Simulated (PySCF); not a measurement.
Isomers of C5H10F3PS, mass 190.019 u with the commonest isotopes. Level of theory: PBE0/pcSseg-1 in PySCF (dipole) on a GFN2-xTB geometry, gas phase. One conformer each, none proved a minimum here; rigid rotors.

Question: Order these by out-of-plane moment Σ m c² = (Ia + Ib − Ic)/2, largest first.
A. `[CH3:1][CH2:2][P:3](=[S:4])([CH2:5][CH3:6])[C:7]([F:8])([F:9])[F:10]` with C1–C2–P3–S4 -55°, C2–P3–C5–C6 -179°
B. `[CH3:1][P:2]([CH3:3])(=[S:4])[CH2:5][CH2:6][C:7]([F:8])([F:9])[F:10]` with C1–P2–C5–C6 100°, P2–C5–C6–C7 -84°
C. `[CH3:1][CH:2]([CH3:3])[P@@:4]([CH3:5])(=[S:6])[C:7]([F:8])([F:9])[F:10]` with C1–C2–P4–C5 -70°
D. `[CH3:1][CH2:2][CH2:3][P@:4]([CH3:5])(=[S:6])[C:7]([F:8])([F:9])[F:10]` with C1–C2–C3–P4 -176°, C2–C3–P4–C5 180°

Answer: A (200.15 u·Å²), C (175.79 u·Å²), D (157.90 u·Å²), B (121.91 u·Å²).

Question: Order these by rotational constant A, smallest first.
A. `[CH3:1][P:2]([CH3:3])(=[S:4])[CH2:5][CH2:6][C:7]([F:8])([F:9])[F:10]` with C1–P2–C5–C6 100°, P2–C5–C6–C7 -84°
B. `[CH3:1][CH2:2][P:3](=[S:4])([CH2:5][CH3:6])[C:7]([F:8])([F:9])[F:10]` with C1–C2–P3–S4 -55°, C2–P3–C5–C6 -179°
C. `[CH3:1][CH2:2][CH2:3][P@:4]([CH3:5])(=[S:6])[C:7]([F:8])([F:9])[F:10]` with C1–C2–C3–P4 -176°, C2–C3–P4–C5 180°
D. `[CH3:1][CH:2]([CH3:3])[P@@:4]([CH3:5])(=[S:6])[C:7]([F:8])([F:9])[F:10]` with C1–C2–P4–C5 -70°

Answer: B (1059 MHz), C (1089 MHz), D (1178 MHz), A (1612 MHz).

Question: Order these by radius of gyration √(Σ m r²/M), largest first.
A. `[CH3:1][CH:2]([CH3:3])[P@@:4]([CH3:5])(=[S:6])[C:7]([F:8])([F:9])[F:10]` with C1–C2–P4–C5 -70°
B. `[CH3:1][CH2:2][CH2:3][P@:4]([CH3:5])(=[S:6])[C:7]([F:8])([F:9])[F:10]` with C1–C2–C3–P4 -176°, C2–C3–P4–C5 180°
C. `[CH3:1][P:2]([CH3:3])(=[S:4])[CH2:5][CH2:6][C:7]([F:8])([F:9])[F:10]` with C1–P2–C5–C6 100°, P2–C5–C6–C7 -84°
D. `[CH3:1][CH2:2][P:3](=[S:4])([CH2:5][CH3:6])[C:7]([F:8])([F:9])[F:10]` with C1–C2–P3–S4 -55°, C2–P3–C5–C6 -179°

Answer: C (2.332 Å), B (2.244 Å), D (2.154 Å), A (2.126 Å).

```
                   SMILES  point group  Ia (u·Å²)  Ib (u·Å²)  Ic (u·Å²)      κ  μa (D)  μb (D)  μc (D)
      CCP(=S)(CC)C(F)(F)F           C1     477.37     604.51     681.58  -0.40    0.98    0.71    3.97
      CP(C)(=S)CCC(F)(F)F           C1     313.46     842.25     911.88  -0.91    1.19    4.36    1.48
   CCC[P@](C)(=S)C(F)(F)F           C1     464.03     650.33     798.56  -0.37    1.65    1.49    3.47
CC(C)[P@@](C)(=S)C(F)(F)F           C1     429.13     605.68     683.22  -0.57    1.46    2.70    2.88
```

Run times: 4 timed runs behind this (PBE0/pcSseg-1 NMR shielding; inputs of 20 atoms) needed 63 s to 3.3 min of wall time each, on one thread of Arm Neoverse V1 (where recorded). Some hosts were shared with other jobs.
